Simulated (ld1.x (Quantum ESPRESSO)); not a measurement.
Cm PAW: all-electron and pseudo phase curves

curium, PAW, made with ld1.x (Quantum ESPRESSO) 7.5 (LDA (PZ), fully relativistic). Core [Xe] 4f14, reference 5d10 5f7 6s2 6p6 6d1 7s2 7p0. Waves: 6s (bound): rcut 1.70, rcutus 1.95 bohr; 7s (bound): rcut 1.70, rcutus 1.95 bohr; 6p (bound): rcut 2.25, rcutus 2.70 bohr; 7p (bound, empty): rcut 2.25, rcutus 2.70 bohr; 5d (bound): rcut 1.05, rcutus 1.25 bohr; 6d (bound): rcut 1.05, rcutus 1.25 bohr; 5f (bound): rcut 1.25, rcutus 1.50 bohr; 5f channel at -0.15 Ry: rcut 1.25, rcutus 1.50 bohr. Local part: all-electron potential smoothed inside 2.10 bohr (lloc = -1). Core correction: Bessel-smoothed model core inside 0.90 bohr. Augmentation charge: PSQ, radius 1.20 bohr.

Open shells are filled in proportion to 2j + 1 (rel_dist='average').

The phase is arctan(r·u′/u) with u = r·R(r), unwrapped; energies in Ry, scanned from -11 to 5 Ry. A pole is an energy at which the radial function vanishes at the test radius. The pseudo phase is shifted by a multiple of π to meet the all-electron one at the reference energy, and phase errors are pseudo minus all-electron; the curves can meet again beyond the range given. Levels narrower than the energy grid can be missing from the lists of poles.

```tsv
channel	radius (bohr)	reference energy (Ry)	poles, all-electron	poles, pseudo	unbroken range about the reference energy with phases within 0.05 rad	phase error 1 Ry above the reference energy (rad)
s	2.94	-0.35	-4.07, 2.33	-4.07, 2.16	below 3.0	-0.004
p1/2	2.94	-0.13	-2.49, 3.46	-3.94, -2.49, 3.06	-2.7 to 0.6	-0.061
p3/2	2.94	-0.08	-1.46, 4.57	-1.46, 4.44	the whole range	-0.003
d3/2	2.94	-0.19	0.76	0.76	below 3.2	+0.000
d5/2	2.94	-0.15	0.93	0.93	below 3.4	+0.000
f5/2	2.94	-0.55	-0.49, 3.94	-0.49, 3.95	the whole range	-0.000
f7/2	2.94	-0.45	-0.38, 4.01	-0.38, 4.03	the whole range	+0.000
```

The ghost test of this file was not conclusive.

Phases in the s channel:

```csv
E (Ry),all-electron,pseudo
-11.00,1.463,1.463
-10.52,1.460,1.460
-10.04,1.457,1.457
-9.56,1.454,1.454
-9.08,1.450,1.450
-8.60,1.446,1.446
-8.12,1.442,1.442
-7.64,1.437,1.437
-7.16,1.432,1.432
-6.68,1.425,1.425
-6.20,1.418,1.418
-5.72,1.409,1.409
-5.24,1.397,1.397
-4.76,1.377,1.377
-4.28,1.280,1.280
-3.80,-1.725,-1.726
-3.32,-1.767,-1.767
-2.84,-1.797,-1.797
-2.36,-1.832,-1.832
-1.88,-1.881,-1.881
-1.40,-1.961,-1.961
-0.92,-2.118,-2.118
-0.44,-2.538,-2.538
0.04,-3.625,-3.626
0.52,-4.286,-4.290
1.00,-4.508,-4.513
1.48,-4.613,-4.620
1.96,-4.676,-4.688
2.44,-4.722,-4.744
2.92,-4.760,-4.804
3.40,-4.796,-4.917
3.88,-4.837,-5.968
4.36,-4.887,-7.697
4.84,-4.963,-7.828
```

The run behind this took 9.1 s on one thread (processor not recorded).
